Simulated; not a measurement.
A set of 12 reactions (substitution), with CCSD(T)/CBS values in kJ/mol:

```
                                                                      reaction     ΔE
                                   `C#CC[SiH2]C` + `BO` → `BOC[SiH2]C` + `C#C`   86.0
                                      `C=C(C=O)CC` + CH₃OH → `COC=O` + `C=CCC`  -32.1
                         `BN(C)[SiH2]F` + `FB(S)Cl` → `CSB(F)Cl` + `BN[SiH2]F`  -28.8
                       `O[SiH2]SC[SiH3]` + `C#CO` → `C#COC[SiH3]` + `O[SiH2]S`   38.9
              `C#C[Si](F)(F)C#C` + `COC(=O)O` → `C#COC(=O)OC` + `C#C[SiH](F)F`  168.5
`[CH3][Ge]([CH3])([CH3])[Br]` + `C1=CN1` → `CN1C=C1` + `[CH3][GeH]([CH3])[Br]`   60.8
             `N=[C](O)[Al]([NH2])[NH2]` + HCl → `N=C(O)Cl` + `[NH2][AlH][NH2]`   45.4
                      `C[Se][GaH][F]` + `N[Si]S` → `CS[Si]N` + `[F][GaH][SeH]`    8.6
           `N/C(O)=N\C=O` + `O[SiH2][SiH2]O` → `O=CO[SiH2][SiH2]O` + `N=C(N)O`   12.2
                                           `CNCC=C=N` + NH₃ → `N=C=CN` + `CNC`   60.0
             `[CH3][AlH][CH2][GaH2]` + CH₃OH → `CO[CH2][GaH2]` + `[CH3][AlH2]`  129.9
                                       `OCC1CO1` + `O=CO` → `O=COCC1CO1` + H₂O   -9.2
```

Program: an electronic-structure code. Geometries: PBE0-D4/def2-TZVP. ΔE: electronic, gas phase. CCSD(T)/CBS adds triple-zeta CCSD(T) − MP2 to the extrapolated MP2 energy (def2 sets, frozen cores). This one scheme is used for every species. Functionals use def2-TZVPP. B3LYP here is the variant with VWN-RPA as its local correlation; programs differ in this. For Br, Ga, Ge, Se outer-core shells are correlated without core-valence functions, which leaves a few kJ/mol of doubt a bond. Scalar relativity is left out up to krypton. One conformer a species, not always the lowest.

(1) Give the mean, mean absolute and largest difference (level minus CCSD(T)/CBS, kJ/mol) for: B3LYP-D4, ωB97X-V, ωB97M-V, PBE, r2SCAN, PBE0, B3LYP, MP2/def2-TZVPP, CCSD/def2-TZVPP, HF/def2-QZVPP, MP2/def2-QZVPP, HF/CBS(def2), MP2/CBS(def2), CCSD/CBS(def2). (Best estimate.)

The largest T1 diagnostic in the set is 0.016, for `N/C(O)=N\C=O` (customary mark 0.02).

CCSD(T)/CBS is a level of theory with its own doubt, and the functionals carry their triple-zeta basis error, so these figures describe this set and don't rank the functionals.

Results:

(1) Computed: 
```
          level  mean  mean absolute  largest
       B3LYP-D4  -4.0            5.5    -12.8
        ωB97X-V  -5.0            6.3    -14.2
        ωB97M-V  -2.5            3.7     -7.6
            PBE  -5.0            8.7    -19.9
         r2SCAN  -3.1            5.9    -14.3
           PBE0  -3.2            7.6    -14.0
          B3LYP  -6.3            9.1    -15.4
 MP2/def2-TZVPP   2.0            2.8      9.6
CCSD/def2-TZVPP  -1.4            3.2     -7.1
  HF/def2-QZVPP  -7.6            9.6    -21.1
 MP2/def2-QZVPP   2.5            3.5     10.2
   HF/CBS(def2)  -7.7            9.6    -21.1
  MP2/CBS(def2)   3.0            4.5     10.8
 CCSD/CBS(def2)  -0.4            0.9     -2.2
```

Wall times of runs on species here (2 to 14 atoms): PBE0-D4/def2-TZVPP single point (47 runs), 0.2 to 7 s each on 2 to 4 threads, plus one NVIDIA H100 GPU for 3 of the runs; B97M-V/def2-TZVPP single point (40 runs), 0.55 to 12 s each on 2 to 4 threads, plus one NVIDIA H100 GPU for one of the runs; wB97M-V/def2-TZVPP single point (47 runs), 0.55 to 23 s each on 2 to 4 threads, plus one NVIDIA H100 GPU for 3 of the runs; MP2/def2-QZVPP single point (35 runs), 3.3 to 57 s each on 2 to 4 threads, plus one NVIDIA H100 GPU for 5 of the runs; CCSD(T)/def2-QZVPP single point (12 runs), 0.95 s to 8.8 min each on 2 to 4 threads, plus one NVIDIA H100 GPU for one of the runs; PBE0-D4/def2-TZVP vibrational analysis (40 runs), 0.8 s to 3.7 min each on 2 to 4 threads, plus one NVIDIA H100 GPU for 2 of the runs. They ran on various AMD EPYC, Arm Neoverse and Intel Xeon processors (where recorded). Some hosts and some GPUs were shared, so the times are rough. The program was a development build.
